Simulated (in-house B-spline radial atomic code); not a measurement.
**Excitations of Fr II (Fr+) by several methods**

Full response, energies in eV; labels give the largest channel, * marks a mixed state, a dash one above the method's threshold, and an imaginary frequency an unstable closed-shell reference. Computed with a B-spline radial code for spherical atoms: linear response of the closed shell [Xe] 4f14 5d10 6s2 6p6 with each method's own kernel (bare exchange for TDHF, static screening on G0W0 levels for BSE, the adiabatic kernel for functionals); scalar-relativistic (spin-free one-electron X2C), finite nucleus, no spin-orbit coupling, no double excitations, S, P, D and F terms only; shells from n = 4 respond. Only terms of natural parity with L up to 3 were computed.

Spin-orbit coupling is strong here, so these LS terms don't match observed levels.

```tsv
method	6p → 7s 3P	6p → 7s 1P	6p → 6d 3P	α (bohr³)
TDHF	11.989*	12.780	13.302*	19.57
BSE on G0W0@HF	12.800	13.299	14.279	18.17
LDA VWN5	11.508	11.796	13.004	20.28
PBE	11.287	11.651	12.731	20.52
PBE0	11.721	12.146	13.036	20.05
B3LYP (VWN-RPA)	?	?	?	?
CAM-B3LYP	11.616	11.949	13.041	20.02
LC-wPBE	11.972	12.459	13.223	19.8
wB97X	12.097	12.239	13.322	20.24
HSE06	11.691	12.117	13.002	20.16
BHandHLYP	11.868	12.253	13.181	19.81
BLYP	11.078	11.380	12.659	20.65
PBEsol	?	?	?	?
BP86	11.474	11.828	12.869	20.47
LDA exchange-only	10.661	11.158	12.262	21.07
B97-1	11.849	12.046	13.174	20.17
RPBE	11.196	11.545	12.653	20.57
OLYP	11.102	11.374	12.639	20.27
```

Problem. What does B3LYP (VWN-RPA) give?

Solution. 6p → 7s 3P: 11.491; 6p → 7s 1P: 11.817; 6p → 6d 3P: 12.943; α: 20.23 (eV, bohr³).

Problem. What does PBEsol give?

Solution. 6p → 7s 3P: 11.404; 6p → 7s 1P: 11.778; 6p → 6d 3P: 12.839; α: 20.38 (eV, bohr³).

Run times: 14 timed runs behind this needed 7.3 to 36 s of wall time each (median 11 s), on one thread of Arm Neoverse N1. The hosts were shared, so the times are rough.
